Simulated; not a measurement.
Total energies of `[CH3][Ge]([CH3])([CH3])[Ge]([CH3])([CH3])[Ge]([CH3])([CH3])[CH3]` from the program at PBE-D4/def2-SVP, gas phase (1 Eh = 27.2114 eV = 2625.5 kJ/mol). The reference geometry is relaxed at r2SCAN-D4/def2-SVP.

```csv
state,geometry,energy (Eh)
charge 0 singlet,reference,-6547.98635
charge 1 doublet,reference,-6547.70595
charge -1 doublet,reference,-6547.92305
free C atom (triplet),–,-37.75124
free Ge atom (triplet),–,-2076.34106
free H atom (doublet),–,-0.49863
```

**Question.** Work out the vertical ionisation energy to the doublet.

**Answer.** E(charge 1 doublet) − E(charge 0 singlet) = -6547.70595 − (-6547.98635) = 0.28040 Eh = 7.63 eV. For comparison, −ε of the highest occupied level is 5.36 eV at this level, 2.27 eV less.

**Question.** Work out the vertical electron affinity, to the doublet.

**Answer.** E(charge 0 singlet) − E(charge -1 doublet) = -6547.98635 − (-6547.92305) = -0.06330 Eh = -1.72 eV; negative, so the extra electron isn't bound. The basis lacks diffuse functions, which makes affinities too small.

**Question.** Give the fundamental gap IE − EA, the Mulliken electronegativity (IE + EA)/2 and the hardness (IE − EA)/2.

**Answer.** From the values in Eh: IE − EA = 0.28040 − (-0.06330) = 0.34370 Eh = 9.35 eV; (IE + EA)/2 = 2.95 eV; (IE − EA)/2 = 4.68 eV. The HOMO–LUMO gap of the same run is 5.49 eV, 3.86 eV smaller than the fundamental gap.

**Question.** What is the binding energy per atom against free atoms?

**Answer.** Atoms: 8 × (-37.75124) + 3 × (-2076.34106) + 24 × (-0.49863) = -6543.00022 Eh. Binding: -6543.00022 − (-6547.98635) = 4.98613 Eh = 135.68 eV, or 3.88 eV for each of 35 atoms (no zero-point energy, no counterpoise term).

At PBE-D4/def2-SVP the highest occupied level of the charge -1 doublet lies above zero (up to 3.33 eV). By energy differences it is unbound by 1.72 eV (vertical, against the charge 0 singlet, at PBE-D4/def2-SVP) and held by the finite basis.

Cost: 3 timed runs behind this (PBE-D4/def2-SVP single point; inputs of 35 atoms) took 11 to 31 s of wall time each, on 4 threads of Arm Neoverse V1. Launch command: `dft run in.yaml --threads 4 --pin off --events-out ev --progress --plain --max-ram 6963MiB`. The hosts were shared, so the times are rough. The program was a development build.
